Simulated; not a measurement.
Nb₃C₃: single points at one geometry.

```yaml
crystal:
  periodic: [false, false, false]
  atoms:
    - {symbol: Nb, position_ang: [1.956646, -0.702459, -1.607979]}
    - {symbol: Nb, position_ang: [0.918255, 0.833256, 0.038868]}
    - {symbol: Nb, position_ang: [-0.287021, -1.258345, -0.691972]}
    - {symbol: C, position_ang: [-0.884423, 1.034997, 1.216817]}
    - {symbol: C, position_ang: [-0.517136, -0.351520, 1.105719]}
    - {symbol: C, position_ang: [-1.186312, 0.444060, -0.061463]}
basis:
  gaussian: {orbitals: STO-3G}
magnetization: {spin_polarized: true, initial_magnetization: 1}
hamiltonian: {xc: hf}
scf: {omitted_lower_state_checks: [starts]}
output: {orbitals: {seedname: orbitals}}
```

The file start.molden holds the orbitals of an earlier run on this structure, at another level or in another basis.

```sh
$ dft run in.yaml --threads 4 --pin off --events-out ev --progress --plain --max-ram 4787MiB
```

It prints (some lines left out):

```
Functional definition: HF
1238 factors; integrals over basis functions are off by at most 1.7e-4 eV
mean field evaluation 1: about -306387.3811 eV, gradient 2.7e1 eV
mean field evaluation 2: about -306387.6134 eV, gradient 2.7e1 eV
mean field evaluation 4: about -306393.3304 eV, gradient 7.2e0 eV
mean field evaluation 8: about -306394.5265 eV, gradient 1.4e0 eV
mean field evaluation 16: about -306396.9528 eV, gradient 1.1e0 eV
mean field evaluation 32: about -306397.5451 eV, gradient 7.8e-6 eV
mean field -306397.54507307 eV, -11259.9020977202 hartree, gradient 7.8e-6 eV, S^2 5.519526; 0 other end points of the search recorded, 0 dependent functions left out
reference -306397.54507307 eV, -11259.9020977202 hartree; 71, 70 occupied and 25, 26 virtual orbitals, 1238 factors
Total energy: -306397.54507307 eV, -11259.9020977202 hartree
Checks for a lower state left out: starts
```

Run time 13 s (4 threads of Arm Neoverse V2 on a shared host), peak host memory 0.56 GiB.

The first input with `gaussian: {orbitals: def2-TZVP, initial_orbitals: start.molden}`, `hamiltonian: {xc: pbe, dispersion: d4}`, `output: {forces: true, orbitals: {seedname: orbitals}}` (abridged; 10 s):

```
Functional definition: PBE
mean field evaluation 16: about -7754.4718 eV, gradient 1.2e-5 eV
mean field -7754.47175548 eV, -284.9715808442 hartree, gradient 4.9e-6 eV, S^2 1.017077
Total energy: -7754.73485399 eV, -284.9812495361 hartree
Atom 0 force    -0.272978     0.052051     0.195630 eV/Å
Atom 1 force     0.788680     0.436343    -0.156853 eV/Å
Atom 2 force     0.223775    -0.923590    -0.762467 eV/Å
Atom 3 force    -0.152250     0.495114     0.421278 eV/Å
Atom 4 force     0.017597    -0.397206     0.687224 eV/Å
Atom 5 force    -0.604824     0.337288    -0.384812 eV/Å
Dipole moment:     0.605302    -0.450369    -0.654279 e Å
Checks for a lower state left out: starts
```

First input, but with `gaussian: {orbitals: def2-TZVP, initial_orbitals: start.molden}`, `hamiltonian: {xc: pbe0, dispersion: d4}` (abridged; 28 s):

```
Functional definition: PBE0
mean field evaluation 16: about -7750.4138 eV, gradient 4.6e-6 eV
mean field -7750.41377748 eV, -284.8224529031 hartree, gradient 2.6e-6 eV, S^2 1.155665
Total energy: -7750.63801505 eV, -284.8306934820 hartree
Checks for a lower state left out: starts
```

As the first input, with `gaussian: {orbitals: def2-TZVP, initial_orbitals: start.molden}`, `hamiltonian: {xc: {name: wB97X-V}}` (abridged; 1.7 min):

```
Functional definition: wB97X-V
mean field evaluation 16: about -7749.0704 eV, gradient 1.6e-5 eV
mean field -7749.07039324 eV, -284.7730844428 hartree, gradient 9.4e-6 eV, S^2 0.931072
Total energy: -7749.07039181 eV, -284.7730843903 hartree
Checks for a lower state left out: starts
```

First input, but with `gaussian: {orbitals: def2-TZVP, initial_orbitals: start.molden}`, `correlation: {method: mp2}` and without the key `hamiltonian` (abridged; 18 s):

```
Functional definition: HF
mean field evaluation 16: about -7683.5975 eV, gradient 5.9e-2 eV
mean field -7683.59762340 eV, -282.3670045304 hartree, gradient 2.5e-6 eV, S^2 4.292137
3 core orbitals not correlated: weight in the atoms' cores, before any rotation towards them, 1.000 or more for the frozen orbitals, at most 0.000 for the correlated occupied ones
second order -42.44908497 eV of doubles, -0.00000000 eV of singles
Total energy: -7726.04670837 eV, -283.9269796299 hartree
Checks for a lower state left out: starts
```

As the first input, with `gaussian: {orbitals: def2-TZVP, initial_orbitals: start.molden}`, `hamiltonian: {xc: {name: B97M-V}}` (abridged; 83 s):

```
Functional definition: B97M-V
mean field evaluation 16: about -7756.1434 eV, gradient 8.2e-6 eV
mean field -7756.14342802 eV, -285.0330136768 hartree, gradient 8.2e-6 eV, S^2 0.891388
Total energy: -7756.14349884 eV, -285.0330162796 hartree
Checks for a lower state left out: starts
```

The first input with `gaussian: {orbitals: def2-SVP, initial_orbitals: start.molden}`, `hamiltonian: {xc: pbe0, dispersion: d4}` (abridged; 15 s):

```
Functional definition: PBE0
mean field evaluation 16: about -7745.6680 eV, gradient 7.0e-6 eV
mean field -7745.66803271 eV, -284.6480499998 hartree, gradient 7.0e-6 eV, S^2 1.147655
Total energy: -7745.89226879 eV, -284.6562905237 hartree
Checks for a lower state left out: starts
```

Geometry: PBE0-D4/def2-SVP.

In the def2 sets Nb takes a core potential, while STO-3G treats all electrons; there is no spin–orbit coupling. Correlated methods freeze 3 core orbitals; core or outer-core shells of Nb are correlated, in sets that lack core-valence functions. At HF/STO-3G, PBE-D4/def2-TZVP, PBE0-D4/def2-TZVP, ωB97X-V/def2-TZVP and others the charge 0 doublet is spin-contaminated (final ⟨S²⟩ up to 5.52, 0.75 for a pure state). Another isomer (doublet) lies 2.78 eV lower at PBE0-D4/def2-TZVP; other spin states weren't run for this one.
